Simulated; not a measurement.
`C[CH2][AlH][SiH3]` + `I[SiH]1CO1` → `C[CH2][AlH][I]` + `[SiH3][SiH]1CO1`  (redistribution)

Program: an electronic-structure code. Geometries: PBE0-D4/def2-TZVP. ΔE: electronic, gas phase. CBS: MP2 limit from def2 TZ/QZ plus the TZ coupled-cluster correction, frozen cores. Functionals use def2-TZVPP. B3LYP here is the variant with VWN-RPA as its local correlation; programs differ in this. Elements past krypton have def2 core potentials. For I outer-core shells are correlated without core-valence functions, which leaves a few kJ/mol of doubt a bond. One conformer a species, not always the lowest.

`C[CH2][AlH][SiH3]`:

Z-matrix (Å, degrees):
```
C
C 1 1.527
H 1 1.094 2 111.7
H 1 1.094 2 112.3 3 -120.3
H 1 1.094 2 111.7 3 119.3
Al 2 1.961 1 116.6 3 -59.8
H 2 1.099 1 110.5 3 63.0
H 2 1.099 1 110.5 3 177.6
Si 6 2.463 2 119.5 1 -0.3
H 6 1.594 2 119.5 1 179.7
H 9 1.491 6 114.2 2 -179.4
H 9 1.494 6 110.8 2 59.5
H 9 1.494 6 110.9 2 -58.3
```

`I[SiH]1CO1`:

Cartesian coordinates in Å:
```
I -1.928 0.125 2.070
Si -0.076 -0.456 0.642
C 0.385 0.540 -0.785
O -0.384 -0.719 -0.957
H 0.818 -1.407 1.328
H -0.188 1.422 -1.059
H 1.373 0.494 -1.239
```

`C[CH2][AlH][I]`:

Z-matrix (Å, degrees):
```
C
C 1 1.526
H 1 1.093 2 111.6
H 1 1.094 2 111.8 3 120.4
H 1 1.093 2 111.6 3 -119.2
Al 2 1.950 1 117.6 3 59.0
H 2 1.099 1 110.7 3 -178.4
H 2 1.099 1 110.6 3 -63.3
I 6 2.484 2 119.2 1 -1.3
H 6 1.582 2 124.1 1 178.8
```

`[SiH3][SiH]1CO1`:

Cartesian coordinates in Å:
```
Si 0.928 -1.465 -0.512
Si -0.787 -0.011 0.098
C -0.486 1.755 0.383
O -0.564 0.842 1.521
H 0.886 -2.702 0.312
H 0.772 -1.839 -1.944
H 2.230 -0.778 -0.316
H -2.175 -0.476 -0.151
H 0.499 2.200 0.254
H -1.302 2.475 0.355
```

```json
{"level": "PBE-D4", "ΔE (kJ/mol)": "-69.4"}
{"level": "B3LYP-D4", "ΔE (kJ/mol)": "-73.6"}
{"level": "ωB97M-V", "ΔE (kJ/mol)": "-75.5"}
{"level": "B3LYP", "ΔE (kJ/mol)": "-74.2"}
{"level": "HF/def2-TZVPP", "ΔE (kJ/mol)": "-81.8"}
{"level": "CCSD(T)/def2-TZVPP", "ΔE (kJ/mol)": "-74.9"}
{"level": "MP2/def2-QZVPP", "ΔE (kJ/mol)": "-76.9"}
{"level": "SCS-MP2/def2-QZVPP", "ΔE (kJ/mol)": "-76.1"}
```

(1) What does CCSD(T)/CBS give? (An estimate is asked.)

Largest T1 diagnostic among the species: 0.015.

## Answers

(1) The program gave: -74.6 kJ/mol. The listed levels differ from it by 5.2, 1.0, -0.9, 0.4, -7.2, -0.3, -2.3, -1.5 kJ/mol.

In def2-TZVPP, CCSD(T) changes the Hartree–Fock value by +7.0 kJ/mol (the triples alone add +0.6 kJ/mol) and MP2 changes it by +4.6 kJ/mol. From PBE to PBE0 (25 % exact exchange), in def2-TZVPP and without D4, ΔE moves by −3.0 kJ/mol.

CCSD(T)/CBS has its own doubt, a few kJ/mol and more with outer-core shells, so smaller differences from it don't rank the levels.

Wall times of runs on species here (7 to 13 atoms): PBE-D4/def2-TZVPP single point (4 runs), 2.4 to 4.1 s each on 2 to 4 threads; B3LYP-D4/def2-TZVPP single point (4 runs), 4.7 to 8 s each on 2 to 4 threads; B97M-V/def2-TZVPP single point (2 runs), 8 to 13 s each on 2 threads; MP2/def2-QZVPP single point (4 runs), 17 to 39 s each on 2 to 4 threads; PBE0-D4/def2-TZVP relaxation (4 runs), 20 s to 2.7 min each on 2 to 4 threads; PBE0-D4/def2-TZVP vibrational analysis (2 runs), 1.9 to 2.9 min each on 2 threads. They ran on various AMD EPYC and Arm Neoverse processors. The hosts were shared with other jobs. The program was a development build.
